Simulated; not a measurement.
Results at the PBE0-D4/def2-TZVP geometry: HOMO–LUMO gap (B3LYP/def2-TZVPP) 4.49 eV; HOMO energy (PBE/def2-TZVPP) -6.09 eV; ideal-gas entropy at 298 K and 1 bar (rigid rotor, harmonic PBE0-D4/def2-TZVP) 345 J/(mol·K).

Each molecule was computed in one conformer, which needn't be the lowest.

Problem. Which molecule gave them?
A. `[BH2][AlH][O]C`
B. `FCC=[Se]`
C. `OC(F)([SiH3])[SeH]`
D. `OC[BH][AlH2]`

Solution. A. The others give `OC(F)([SiH3])[SeH]`: 5.94, -5.82, 361; `OC[BH][AlH2]`: 5.19, -6.17, 339; `FCC=[Se]`: 3.36, -5.21, 302.

B3LYP here is the variant with VWN-RPA as its local correlation; programs differ in this.

Wall-clock times of runs on species here: PBE0-D4/def2-TZVP vibrational analysis (4 runs), 1.8 to 2.7 min each. They ran on 2 to 4 threads of various AMD EPYC and Arm Neoverse processors. Shared hosts; development build.
